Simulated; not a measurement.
A set of 12 reactions (ligand exchange), with CCSD(T)/CBS values in kJ/mol:

```
                                                                           reaction      ΔE
                                            `[ZnH][Br]` + CH₃OH → `C[O][ZnH]` + HBr   120.7
         `B[CH](C)[GeH3]` + `O[SiH](O)[SiH3]` → `BO[SiH](O)[SiH3]` + `C[CH2][GeH3]`  -114.7
                                  `NC[SiH3]` + `CC(C)=N` → `CC(C)=N[SiH3]` + CH₃NH₂   -40.8
                                          `C[SiH2]Cl` + `C=N` → `C=N[SiH2]Cl` + CH₄   -50.0
                    `C#C[SiH](O)[AlH][CH3]` + HCl → `[CH3][AlH][Cl]` + `C#C[SiH2]O`  -181.6
   `C/C(Cl)=C(\F)[SiH3]` + `[NH2][GaH][OH]` → `[NH2][GaH][O][SiH3]` + `C/C(Cl)=C/F`  -107.4
                                       `FB(Cl)Br` + `CC(C)N` → `CC(C)NB(F)Cl` + HBr   -62.3
                                   `C[BH][GeH2][F]` + `CCS` → `CBSCC` + `[F][GeH3]`  -107.3
        `[BH2][GaH][CH2][SiH2]F` + `O[SiH3]` → `F[SiH2]O[SiH3]` + `[BH2][GaH][CH3]`  -107.0
                    `O[SiH2]B(F)F` + `O[Si](O)(O)O` → `O[SiH2]O[Si](O)(O)O` + `FBF`  -166.6
                            `C[S][AlH][GeH3]` + CH₃OH → `C[O][GeH3]` + `C[S][AlH2]`    13.6
`[SiH3][SiH2][NH][GeH3]` + `NC(Cl)=[Se]` → `[SiH3]NC(Cl)=[Se]` + `[SiH3][NH][GeH3]`   -50.7
```

Gas-phase electronic energies from the program, PBE0-D4/def2-TZVP geometries. CCSD(T)/CBS adds triple-zeta CCSD(T) − MP2 to the extrapolated MP2 energy (def2 sets, frozen cores). This one scheme is used for every species. Double bonds are as drawn, so ΔE can hold a change between cis and trans. Functionals use def2-TZVPP. B3LYP here is the variant with VWN-RPA as its local correlation; programs differ in this. For Br, Ga, Ge, Se outer-core shells are correlated without core-valence functions, which leaves a few kJ/mol of doubt a bond. Scalar relativity is left out up to krypton. Each species was taken in one conformer, which may not be the lowest.

Task: Give the mean, mean absolute and largest difference (level minus CCSD(T)/CBS, kJ/mol) for: PBE-D4, r2SCAN-D4, PBE0-D4, B3LYP-D4, ωB97X-V, B2PLYP, r2SCAN, HF/def2-TZVPP, MP2/def2-TZVPP, SCS-MP2/def2-TZVPP, CCSD/def2-TZVPP, CCSD(T)/def2-TZVPP, HF/def2-QZVPP, MP2/def2-QZVPP. (An estimate is asked.)

Result: The calculation gave: 
```
             level   mean  mean absolute  largest
            PBE-D4    9.7           11.7     24.5
         r2SCAN-D4    0.8            3.7     10.4
           PBE0-D4    6.7            7.2     17.8
          B3LYP-D4   -2.4            3.8     -6.7
           ωB97X-V    0.0            2.8     -8.3
            B2PLYP   -4.1            4.3     -8.5
            r2SCAN    1.0            3.8     10.7
     HF/def2-TZVPP  -12.9           17.8    -41.6
    MP2/def2-TZVPP   -4.9            5.4    -10.3
SCS-MP2/def2-TZVPP   -6.8            6.8    -15.3
   CCSD/def2-TZVPP   -2.4            3.2     -8.3
CCSD(T)/def2-TZVPP   -1.3            2.2     -6.6
     HF/def2-QZVPP  -14.2           18.6    -44.6
    MP2/def2-QZVPP   -4.6            5.4    -10.5
```

The largest T1 diagnostic in the set is 0.017, for `C[O][ZnH]` (customary mark 0.02).

CCSD(T)/CBS is a level of theory with its own doubt, and the functionals carry their triple-zeta basis error, so these figures describe this set and don't rank the functionals.

Wall-clock times of runs on species here (2 to 15 atoms): PBE-D4/def2-TZVPP single point (46 runs), 0.25 to 7 s each on 2 to 4 threads, plus one NVIDIA H100 GPU for 3 of the runs; B3LYP-D4/def2-TZVPP single point (46 runs), 0.25 to 11 s each on 2 to 4 threads, plus one NVIDIA H100 GPU for 3 of the runs; wB97X-V/def2-TZVPP single point (46 runs), 0.6 to 17 s each on 2 to 4 threads, plus one NVIDIA H100 GPU for 3 of the runs; PBE0-D4/def2-TZVP relaxation (46 runs), 0.65 s to 2.2 min each on 2 to 4 threads, plus one NVIDIA H100 GPU for 5 of the runs; CCSD(T)/def2-QZVPP single point (11 runs), 0.95 to 87 s each on 2 threads, plus one NVIDIA H100 GPU for 5 of the runs; PBE0-D4/def2-TZVP vibrational analysis (33 runs), 1.5 s to 4.8 min each on 2 to 4 threads, plus one NVIDIA H100 GPU for one of the runs. They ran on various AMD EPYC, Arm Neoverse and Intel Xeon processors (where recorded). Some hosts and some GPUs were shared, and the program was a development build.
